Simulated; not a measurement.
The numbers below are computed, except where a source is named.
Q: These are the eigenvalues of the occupied orbitals of an atom or ion with whole-number occupations (eV). Level of theory: scalar-relativistic Kohn-Sham, r2SCAN, spin-polarised, spherical densities, finite nucleus; meta-GGA in the generalised Kohn-Sham scheme; Fermi nuclear charge, rms radius of each element as measured or else 0.836 A^(1/3) + 0.57 fm (a radial shooting solver on a logarithmic mesh with Libxc functionals).

1s: -99299.05
2s: -18621.04
2p: -15887.17
3s: -5032.431
3p: -4255.732
3d: -3510.493
4s: -1651.289
4p: -1394.096
4d: -1110.087
4f: -801.2480
5s: -735.2609

Which element is it, and in what charge state? The configuration may be excited. Open shells, if any, are filled with parallel spins first.

A: Z = 86, radon, charge +24: Rn24+ in [Kr] 4d10 4f14 5s2. The list shows which subshells hold electrons but not how many an open one holds; the 1s level, -3649.2 hartree, gives Z - s = 85.4 by -(Z - s)^2/2, which with screening and relativity narrows Z to a few neighbours, and the depths of the outer levels then fix element, charge and occupations together.

The run behind this took 0.21 s of wall time on one thread (processor not recorded).
